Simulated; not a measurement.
Consider the substitution at a C–O bond: `FC[O][GaH][F]` + `B[SeH]` → `B[Se]CF` + `[OH][GaH][F]`.

Calculated with an electronic-structure code (gas phase, PBE0-D4/def2-TZVP geometries, no zero-point term in ΔE). CCSD(T)/CBS is the MP2 limit (def2-TZVPP, def2-QZVPP) plus CCSD(T) − MP2 in def2-TZVPP, frozen cores. Functionals use def2-TZVPP. For Ga, Se outer-core shells are correlated without core-valence functions, which leaves a few kJ/mol of doubt a bond. Scalar relativity is left out up to krypton. Each species was taken in one conformer, which may not be the lowest. Close contacts that the SMILES don't draw, and that count in the energies: Ga···F 2.19 Å in `FC[O][GaH][F]`.

`FC[O][GaH][F]`:

Z-matrix (Å, degrees):
```
C
O 1 1.335
Ga 1 2.509 2 45.7
F 1 1.477 2 105.3 3 10.3
H 1 1.095 2 114.4 3 124.0
H 1 1.095 2 115.3 3 -103.0
F 3 1.750 1 105.4 2 -106.6
H 3 1.539 1 129.7 2 91.9
```

`B[SeH]`:

```xyz
5

B     0.431   -0.099   -0.460
Se   -0.603   -0.612    1.048
H     0.333    0.989   -0.928
H     1.167   -0.931   -0.890
H    -1.327    0.654    1.230
```

`B[Se]CF`:

Z-matrix (Å, degrees):
```
C
Se 1 1.956
F 1 1.367 2 111.0
H 1 1.091 2 108.0 3 119.1
H 1 1.090 2 108.1 3 -120.0
B 2 1.893 1 100.4 3 98.5
H 6 1.191 2 116.8 1 -179.5
H 6 1.192 2 119.9 1 1.2
```

`[OH][GaH][F]`:

```xyz
5

O     0.725   -0.879    0.639
Ga   -0.220    0.397   -0.148
F    -0.011    1.928    0.665
H     0.645   -1.743    0.230
H    -1.139    0.297   -1.386
```

```csv
level,ΔE (kJ/mol)
LDA (SPW92),7.1
B2PLYP,3.5
PBE-QIDH,5.9
SCS-MP2/def2-TZVPP,3.9
```

Q: What does CCSD(T)/CBS give? (Estimate.)

A: the program gave: +1.6 kJ/mol. The listed levels differ from it by 5.5, 1.9, 4.3, 2.3 kJ/mol.

Largest T1 diagnostic among the species: 0.015.

Leaving LDA and LC-ωPBE aside and taking each functional with its dispersion term where it has one, the values, not all of them listed here, spread over 15.0 kJ/mol, from revPBE-D4 to BHLYP-D4. LDA lies +9.6 kJ/mol from PBE without D4. At CCSD(T), def2-SVP lies +38.9 kJ/mol from the extrapolated value and def2-TZVPP +6.4 kJ/mol.

CCSD(T)/CBS has its own doubt, a few kJ/mol and more with outer-core shells, so smaller differences from it don't rank the levels.

Wall-clock times of runs on species here (5 to 8 atoms): revPBE-D4/def2-TZVPP single point (4 runs), 0.9 to 3.1 s each on 2 to 4 threads; BHLYP-D4/def2-TZVPP single point (4 runs), 1.4 to 4.4 s each on 2 to 4 threads; LC-wPBE/def2-TZVPP single point (2 runs), 1.2 to 3.8 s each on 2 to 4 threads; MP2/def2-QZVPP single point (3 runs), 9.5 to 28 s each on 2 to 4 threads; CCSD(T)/def2-TZVPP single point (4 runs), 9.5 s to 2.5 min each on 2 to 4 threads; CCSD(T)/def2-QZVPP single point, 3.2 min on 2 threads. They ran on Arm Neoverse V1 or Intel Xeon 6975P-C (where recorded). Some hosts were shared, so the times are rough. The program was a development build.
